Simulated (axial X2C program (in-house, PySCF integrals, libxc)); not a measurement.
# Photoelectron levels of CnO by EOM-IP-CCSD

Computed with an axial X2C code built on PySCF integrals: two-component X2C with atomic mean-field Coulomb and Gaunt terms, Gaussian nuclei, basis Cn dyall-cv3z, O dyall-av3z with contracted cores.

R = 2.139 Å (1.150 times 1.860 Å, the PBE0 minimum at charge 0 for the lowest determinant).

Vertical ionisation energies of CnO to the states of CnO⁺:

| Ω of CnO⁺ | vertical IE (eV) | above lowest (cm⁻¹) | ionised spinor | one-hole weight |
| --- | --- | --- | --- | --- |
| 3/2 | 10.940 | 0 | 78% O pπ, 15% Cn dπ | 0.84 |
| 1/2 | 11.181 | 1941 | 63% O pπ, 13% O pσ, 8% Cn sσ | 0.86 |
| 5/2 | 13.161 | 17916 | 100% Cn dδ | 0.95 |

Problem. What is the splitting of the first π pair in the table, and is it regular or inverted?

Solution. E(3/2) − E(1/2) = 0 − 1941 = -1941 cm⁻¹ at EOM-IP-CCSD: inverted, Ω = 3/2 lower. Splittings at this level can be off by ten to twenty per cent.

This point took 32 s on 1 thread of Arm Neoverse V1, with other jobs on the host.

Reference electrons by ω block (each with its −ω partner): 1/2: 32, 3/2: 18, 5/2: 8, 7/2: 2. 18 electrons of CnO correlated (inner shells frozen), 90 natural virtual spinors (a truncated set); levels can be off by some tenths of an eV. Roots sought by Ω: (1/2: 4, 3/2: 3, 5/2: 1); rows need 60 % one-particle weight and stop where some Ω has no more roots. Missing are any skipped roots, higher Ω and states of a further excitation; these come out far too high here and may in truth be low or lowest. T1 of the reference 0.032 (Lee–Taylor). Number of frozen shells: Cn 6 s, 5 p, 3 d, 2 f; O 1 s. Large amplitudes in the reference (orbital relaxation or multireference character) lower the reliability.
